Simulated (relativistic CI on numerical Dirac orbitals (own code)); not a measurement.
Calculated at this level of theory: Dirac-Coulomb-Breit CI, separate exchange-only KLI orbitals for each configuration, model QED, unscaled Slater integrals (own radial code, finite nucleus).

CI space (outside the closed core 1s2): 2s2 2p4, 2s 2p5, 2p6, 2s2 2p3 3s, 2s2 2p3 3p, 2s2 2p3 3d, 2p5 3s, 2s 2p4 3s, 2p5 3p, 2p5 3d, 2s2 2p3 4s, 2s 2p4 3p, 2s2 2p3 4p, 2s2 2p2 3s2, 2s2 2p3 4d, 2s2 2p3 4f, 2s 2p4 3d, 2s2 2p2 3s 3p, 2s2 2p3 5s, 2s2 2p2 3s 3d, 2s2 2p3 5p, 2s2 2p2 3p2, 2s2 2p3 5d, 2s2 2p3 5f, 2s2 2p3 5g, 2s2 2p2 3p 3d, 2s2 2p2 3d2, 2s 2p3 3s2, 2s 2p4 4s, 2s 2p4 4p, 2s 2p3 3s 3p, 2s 2p4 4d, 2s 2p4 4f, 2s 2p3 3s 3d, 2s 2p3 3p2, 2s 2p3 3p 3d. Levels of other configurations are missing.

At this charge energies of transitions that change n are usually good to better than 1 %, and those within a shell (Δn = 0) to a few per cent.

Outline of the computed level scheme of Rg CIV. Lowest level of each configuration: 2s2 2p4 3P_2 at 0.0 eV; 2s 2p5 3P°_2 at 11308.7 eV; 2s2 2p3 3s 3P°_2 at 18483.9 eV; 2s2 2p3 3p 3D_2 at 18709.8 eV; 2s2 2p3 3d 3D°_2 at 21962.6 eV; 2p6 1S_0 at 22858.9 eV; 2s2 2p3 4s 3P°_2 at 28166.9 eV; 2s2 2p3 4p 3D_2 at 28256.5 eV.

Some strong electric-dipole decays among the lowest 45 levels: 2s2 2p3 3d 3D°_3 → 2s2 2p4 3P_2 (1.3e+16 s⁻¹); 2s2 2p3 3d 1P°_1 → 2s2 2p4 1S_0 (7.8e+15 s⁻¹); 2s2 2p3 3d 3D°_2 → 2s2 2p4 3P_2 (5.5e+15 s⁻¹); 2p6 1S_0 → 2s 2p5 1P°_1 (3.4e+15 s⁻¹); 2s2 2p3 3s 1D°_2 → 2s2 2p4 1D_2 (1.8e+15 s⁻¹); 2s2 2p3 3s 3S°_1 → 2s2 2p4 3P_1 (1.7e+15 s⁻¹); 2s2 2p3 3s 1P°_1 → 2s2 2p4 3P_2 (1.7e+15 s⁻¹); 2s 2p5 3P°_0 → 2s2 2p4 3P_1 (1.7e+15 s⁻¹).

LS names give the leading component of a level, which can be under half, so a name can repeat, a term be missing and a line seem to break the LS rules.

Time and hardware: the calculation behind this took 8.6 s of wall time on one thread (processor not recorded).
